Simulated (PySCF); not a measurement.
C₂H₆BNO, SMILES NB1CCO1. Heavy atoms are numbered as in [NH2:1][B:2]1[CH2:3][CH2:4][O:5]1. Hydrogens are named by the atom that carries them.

Geometry optimised at B3LYP-D3(BJ)/def2-SVP. The structure was generated by enumeration, and PubChem lists no compound with its InChIKey, so it may never have been made. The values are those of a single conformer.

All values below come from M06-2X/def2-TZVP (PySCF).

ESP charges are fitted to the potential on shells at 1.4 to 2.0 van der Waals radii. Atomic charges (e), one atom of each kind:

| atom | meta-Löwdin | ESP fit | Löwdin | Mulliken | IAO |
|---|---|---|---|---|---|
| N1 (NH2) | -0.50 | -1.33 | 0.03 | -0.55 | -0.61 |
| B2 | 0.35 | 0.97 | -0.83 | 0.37 | 0.45 |
| C3 (CH2) | -0.38 | -0.69 | -0.20 | (withheld) | -0.47 |
| C4 (CH2) | 0.03 | 0.19 | -0.22 | (withheld) | -0.02 |
| O5 | -0.45 | -0.54 | 0.30 | -0.34 | -0.48 |
| H on N1 | 0.25 | 0.47 | 0.19 | 0.25 | 0.28 |
| H on C3 | 0.12 | 0.16 | 0.15 | (withheld) | 0.15 |
| H on C4 | 0.11 | 0.05 | 0.12 | (withheld) | 0.13 |

Some entries are withheld; supply them. (An estimate is asked for; the answer gives what the named calculation found.)


- C3 (CH2), Mulliken: -0.46
- C4 (CH2), Mulliken: -0.03
- H on C3, Mulliken: 0.14
- H on C4, Mulliken: 0.11

Computed Mayer and Wiberg (Löwdin basis) orders of the bonds:
| bond | Mayer | Wiberg |
|---|---|---|
| N1–B2 | 1.33 | 1.84 |
| B2–C3 | 0.99 | 1.15 |
| C3–C4 | 0.96 | 1.17 |
| B2–O5 | 1.21 | 1.75 |
| C4–O5 | 0.90 | 1.29 |
